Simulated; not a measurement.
Task: These are the eigenvalues of the occupied orbitals of an atom or ion with whole-number occupations (hartree). Method: scalar-relativistic Kohn-Sham, revPBE, spin-polarised, spherical densities, point nucleus; computed with a radial shooting solver on a logarithmic mesh with Libxc functionals.

orbital  eigenvalue
1s down   -6438.815
1s up     -6438.815
2s up     -1288.963
2s down   -1288.959
2p up     -987.2776
2p down   -987.2731
3s up     -342.7000
3s down   -342.6985
3p up     -261.9089
3p down   -261.9073
3d up     -210.2339
3d down   -210.2307
4s up     -96.78307
4s down   -96.77919
4p up     -70.66464
4p down   -70.66125
4d up     -50.97773
4d down   -50.97361
4f up     -32.13841
4f down   -32.13449
5s up     -25.18601
5s down   -25.17634
5p up     -16.62466
5p down   -16.61664
5d up      -9.59957
5d down    -9.59210
6s up      -5.47064
6s down    -5.42773
6p up      -3.31800
6p down    -3.23076
5f up      -3.16077
5f down    -3.14094
6d up      -1.67055

Which element is it, and in what charge state? The configuration may be excited. Open shells, if any, are filled with parallel spins first.

Result: Z = 108, hassium, charge +4: Hs4+ in [Rn] 5f14 6d4. The list shows which subshells hold electrons but not how many an open one holds; the 1s level, -6438.8 hartree, gives Z - s = 113.5 by -(Z - s)^2/2, which with screening and relativity narrows Z to a few neighbours, and the depths of the outer levels then fix element, charge and occupations together.

The calculation behind this took 0.39 s of wall time on one thread (processor not recorded).
